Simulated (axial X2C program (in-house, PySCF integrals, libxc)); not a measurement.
## Estimating the spin–orbit splitting of the π levels of NhCl

All values were computed with an in-house relativistic program for diatomic molecules. Spin-free means the one-electron spin-free X2C Hamiltonian; two-component (2c) means X2C with spin–orbit coupling and atomic mean-field two-electron Coulomb and Gaunt terms, so the difference of the two also holds small scalar two-electron terms. Basis: Nh dyall-v2z [12s14p11d7f], Cl dyall-v2z [6s6p1d] (cores contracted in-house); Gaussian nuclei, density fitting, unrestricted open shells. Masses: Nh 286 u (mass number), Cl 34.969 u.

Hartree–Fock at 2.585 Å, closed shell. Valence p splittings ε(p3/2) − ε(p1/2) of spherical Dirac–Hartree–Fock atoms with fractionally filled p shells: Cl 3p 0.136 eV.

| filled π level (eV), spin-free | Cl p share | Nh p share |
| --- | --- | --- |
| -10.26 | 0.95 | 0.03 |

**Question.** In first order a p shell splits by 3ζ/2 and a π orbital by ζ. Estimate the splitting of each π level from the shares.

**Answer.** level -10.26 eV: (2/3) × (0.95 × 0.136) = 0.09 eV.

The two-component Hartree–Fock calculation gives:

```csv
ε(ω = 1/2) (eV),σ share of it,ε(ω = 3/2) (eV),splitting (eV),estimate (eV)
-10.870,0.04,-10.815,0.05,0.09
```

The estimate leaves out the mixing of π1/2 with σ1/2 levels, which pushes the ω = 1/2 spinor up or down, the d and f parts of the orbital, small shares of the strongly split outer-core p shell of a metal, the Gaunt term (absent from the atomic values), and the change of the atomic p orbitals with charge; Löwdin shares depend on the basis.

Run times: 3 timed runs behind this (inputs of 2 atoms) needed 1.8 to 31 s of wall time each, on one thread of Intel Xeon at 2.3 GHz. The hosts were shared with other jobs, which can slow a run.
